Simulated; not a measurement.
Results of a calculation; reference values are marked as such.
Ba, 56 electrons, occupied as [Xe] 6s2 (the NIST ground configuration).

Code: a radial shooting solver on a logarithmic mesh with Libxc functionals. Model: Dirac Kohn-Sham, PBEsol, spin-unpolarised, spherical densities, finite nucleus; Fermi nuclear charge, rms radius 4.8378 fm.

Energy parts (hartree):
part                       energy
total                  -8135.7858
kinetic                 8683.6598
electron-nucleus      -19788.8794
Hartree                 3164.3847
exchange-correlation    -194.9509

Orbitals (lengths in bohr, moments of r in powers of bohr; <r^-3> diverges for s and p1/2):
orbital,occ.,eigenvalue (hartree),<r^-3>,<r^4>,<1/r>,small-component weight
1s1/2,2,-1367.388,-,2.077e-06,60.68,4.28e-02
2s1/2,2,-216.0617,-,0.0003462,14.25,9.23e-03
2p1/2,2,-203.5598,-,0.0002190,14.23,9.27e-03
2p3/2,4,-189.5415,6291,0.0002688,12.99,8.74e-03
3s1/2,2,-45.60040,-,0.01442,5.117,2.79e-03
3p1/2,2,-40.34931,-,0.01354,5.031,2.73e-03
3p3/2,4,-37.64020,1246,0.01582,4.722,2.59e-03
3d3/2,4,-28.41537,202.5,0.01239,4.584,2.47e-03
3d5/2,6,-27.83762,185.4,0.01301,4.505,2.43e-03
4s1/2,2,-8.94043,-,0.3843,2.103,8.42e-04
4p1/2,2,-7.03156,-,0.4598,1.998,7.78e-04
4p3/2,4,-6.46527,261.1,0.5361,1.897,7.32e-04
4d3/2,4,-3.34624,34.40,0.8898,1.670,5.90e-04
4d5/2,6,-3.25004,31.22,0.9357,1.645,5.78e-04
5s1/2,2,-1.23693,-,13.52,0.8085,1.78e-04
5p1/2,2,-0.74171,-,24.13,0.7049,1.38e-04
5p3/2,4,-0.66496,35.06,29.12,0.6694,1.27e-04
6s1/2,2,-0.11929,-,1015,0.2628,2.07e-05
5d3/2,0,-0.07724,1.671,467.8,0.3806,4.21e-05
5d5/2,0,-0.07271,1.472,517.2,0.3713,4.01e-05
6p1/2,0,-0.04880,-,3105,0.2005,1.18e-05
6p3/2,0,-0.04364,2.379,3684,0.1922,1.10e-05

The highest occupied level is 6s1/2 at -3.246 eV. Summed over all electrons, <r^2> = 96.20 bohr^2, which gives a Langevin (diamagnetic) susceptibility term of -76.2 x 10^-6 cm^3/mol. The electron density at the nucleus is 3.223e+05 e/bohr^3. For comparison, the ionisation energy in NIST's Atomic Spectra Database is 5.212 eV (measured). In exact Kohn-Sham theory the highest level is minus the ionisation energy, but local and semilocal functionals leave it too shallow, through self-interaction and a potential that decays too fast; potentials with the right tail come closer. The density falls to 0.001 e/bohr^3 at r = 5.52 bohr.

The calculation behind this needed 0.16 s of wall time on one thread (processor not recorded).
